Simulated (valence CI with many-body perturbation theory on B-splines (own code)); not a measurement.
Ds¹⁰³⁺: what each term of the Hamiltonian does

Calculated by relativistic CI+MBPT: five valence electrons over a frozen Dirac-Fock core [He], radial functions for each j: 9 s, 9 p, 8 d, 6 f, 3 g, 1 h, with the one-electron correlation potential Σ1 (screened to all orders), the two-electron term Σ2, the three-electron term Σ3, Breit, model QED; selected single and double excitations, second order for the rest (own B-spline code, finite nucleus).

No measured spectrum was set against this ion. As an estimate, large intervals hold to a few tenths of a per cent, small ones and those within an open d or f shell to about a per cent. Among the levels kept, up to 1700 cm⁻¹ of a level comes from second order outside the variational space, and about a tenth of that is noise between levels of different J, which matters for small intervals.

Each rung adds one term. CI alone is the Dirac-Coulomb CI over the frozen core; QED comes last and gives the full result, which names the levels. Energies are above (2s^2 2p1/2^2 2p3/2) J=3/2 on the same rung, in eV.

Levels are named by their leading jj configuration (3d3/2^4 stands for four electrons in 3d with j = 3/2), which in mixed levels can hold well under half, so a name can repeat and another be missing. Letters in brackets count levels of one name in rising energy.

| Level | CI alone |
| --- | --- |
| (2s^2 2p1/2 2p3/2^2) J=3/2 | 10183 |
| (2s^2 2p1/2 2p3/2^2) J=5/2 | 10230 |
| (2s^2 2p1/2 2p3/2^2) J=1/2 | 10296 |
| (2s 2p1/2^2 2p3/2^2) J=5/2 | 10821 |
| (2s 2p1/2^2 2p3/2^2) J=1/2 | 10978 |
| (2s 2p1/2^2 2p3/2^2) J=3/2 | 11001 |
| (2s^2 2p1/2^2 3s) J=1/2 | 18480 |
| (2s^2 2p1/2^2 3p1/2) J=1/2 | 18667 |
| (2s^2 2p3/2^3) J=3/2 | 20543 |
| (2s 2p1/2 2p3/2^3) J=3/2 [a] | 21058 |
| (2s 2p1/2 2p3/2^3) J=5/2 | 21138 |
| (2s 2p1/2 2p3/2^3) J=3/2 [b] | 21258 |
| (2s 2p1/2 2p3/2^3) J=1/2 | 21244 |
| (2s^2 2p1/2^2 3p3/2) J=3/2 | 21680 |
| (2p1/2^2 2p3/2^3) J=3/2 | 21930 |
| (2s^2 2p1/2^2 3d3/2) J=3/2 | 21824 |

Task: What do these energies become with core correlation, Breit and QED?

Result: (2s^2 2p1/2 2p3/2^2) J=3/2 10053 (-129.9); (2s^2 2p1/2 2p3/2^2) J=5/2 10066 (-164.7); (2s^2 2p1/2 2p3/2^2) J=1/2 10177 (-119.2); (2s 2p1/2^2 2p3/2^2) J=5/2 10677 (-144.5); (2s 2p1/2^2 2p3/2^2) J=1/2 10873 (-105.0); (2s 2p1/2^2 2p3/2^2) J=3/2 10877 (-124.6); (2s^2 2p1/2^2 3s) J=1/2 18473 (-6.4); (2s^2 2p1/2^2 3p1/2) J=1/2 18663 (-4.3); (2s^2 2p3/2^3) J=3/2 20297 (-245.5); (2s 2p1/2 2p3/2^3) J=3/2 [a] 20811 (-246.8); (2s 2p1/2 2p3/2^3) J=5/2 20847 (-290.7); (2s 2p1/2 2p3/2^3) J=3/2 [b] 20993 (-264.3); (2s 2p1/2 2p3/2^3) J=1/2 20997 (-247.1); (2s^2 2p1/2^2 3p3/2) J=3/2 21640 (-40.0); (2p1/2^2 2p3/2^3) J=3/2 21687 (-242.5); (2s^2 2p1/2^2 3d3/2) J=3/2 21781 (-43.1).

Task: How does the ionisation energy move along the ladder, and which term matters most?

Result: CI alone 39117, + Σ1 39118, + Σ2 39118, + Σ3 39118, + Breit 39077, + QED 39060 eV. The largest step is Breit, -41 eV. NIST lists 39100 ± 500 eV (theoretical).

The run behind this took 3.2 min (wall time) on one thread of Intel Xeon Platinum 8375C (Ice Lake). The host was shared with other jobs, which can slow a run.
